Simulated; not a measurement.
`FC([SiH3])Cl` and `OBC(F)Cl` differ in one atom or group.

PBE0-D4/def2-TZVP geometries, multiplicity 1. Each molecule was computed in one conformer, which needn't be the lowest.

```tsv
property	`FC([SiH3])Cl`
HOMO energy (PBE0/def2-TZVPP) / eV	-8.35
HOMO–LUMO gap (B3LYP/def2-TZVPP) / eV	7.81
size of the dipole moment (PBE/def2-TZVPP) / D	1.60
LUMO energy (ωB97M-V/def2-TZVPP) / eV	1.66
size of the dipole moment (B3LYP/def2-TZVPP) / D	1.76
HOMO energy (ωB97M-V/def2-TZVPP) / eV	-10.61
```

Task: Give the same properties after the change, and the shifts. (An estimate is asked.)

Result: Computed: 
| property | `OBC(F)Cl` | shift |
| --- | --- | --- |
| HOMO energy (PBE0/def2-TZVPP) / eV | -8.53 | -0.18 |
| HOMO–LUMO gap (B3LYP/def2-TZVPP) / eV | 7.18 | -0.63 |
| size of the dipole moment (PBE/def2-TZVPP) / D | 1.15 | -0.45 |
| LUMO energy (ωB97M-V/def2-TZVPP) / eV | 1.13 | -0.53 |
| size of the dipole moment (B3LYP/def2-TZVPP) / D | 1.18 | -0.58 |
| HOMO energy (ωB97M-V/def2-TZVPP) / eV | -10.84 | -0.23 |

With PBE0 the HOMO falls by 0.18 eV and the LUMO falls by 0.82 eV, so the gap narrows by about 0.64 eV. PBE moves the HOMO by -0.12 eV and ωB97M-V by -0.23 eV. Dipoles are sizes alone; their direction can turn.

B3LYP here is the variant with VWN-RPA as its local correlation; programs differ in this.

Positive LUMOs are unbound, so they and the gaps depend on the basis.

Wall times of runs on species here (8 atoms): PBE0-D4/def2-TZVPP single point (2 runs), 3.2 to 3.6 s each; B97M-V/def2-TZVPP single point (2 runs), 8 to 12 s each; wB97M-V/def2-TZVPP single point (2 runs), 11 to 14 s each; PBE0-D4/def2-TZVP relaxation (2 runs), 21 to 39 s each; PBE0-D4/def2-TZVP vibrational analysis (2 runs), 90 s to 2.3 min each. They ran on 2 threads of AMD EPYC 7B13 or Arm Neoverse V1. The hosts were shared, and the program was a development build.
